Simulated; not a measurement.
Si4+, configuration [He] 2s2 2p4 3p2 (not the ground configuration).

All-electron calculation, scalar-relativistic Kohn-Sham, BLYP, spin-polarised, spherical densities, point nucleus; open shells are filled with parallel spins first. Program: a radial shooting solver on a logarithmic mesh with Libxc functionals.

Energy parts (hartree):
part                      energy
total                 -277.38653
kinetic                278.24411
electron-nucleus      -630.53831
Hartree                 92.90326
exchange-correlation   -17.99559

Orbitals (lengths in bohr, moments of r in powers of bohr; r(max) is where P^2 peaks):
| orbital | occ. | eigenvalue (hartree) | r(max) |
|---|---|---|---|
| 1s up | 1 | -70.12710 | 0.07261 |
| 1s down | 1 | -69.97373 | 0.07254 |
| 2s up | 1 | -8.68495 | 0.4391 |
| 2s down | 1 | -8.40139 | 0.4422 |
| 2p up | 3 | -7.19998 | 0.3662 |
| 2p down | 1 | -6.87779 | 0.3705 |
| 3p up | 2 | -1.96291 | 1.458 |

The highest occupied level is 3p up at -53.413 eV. The density falls to 0.001 e/bohr^3 at r = 3.03 bohr. Spin moment in Bohr magnetons: 4. Summed over all electrons, <r^2> = 7.993 bohr^2, which gives a Langevin (diamagnetic) susceptibility term of -6.33 x 10^-6 cm^3/mol.

The calculation behind this needed 0.08 s of wall time on one thread (processor not recorded).
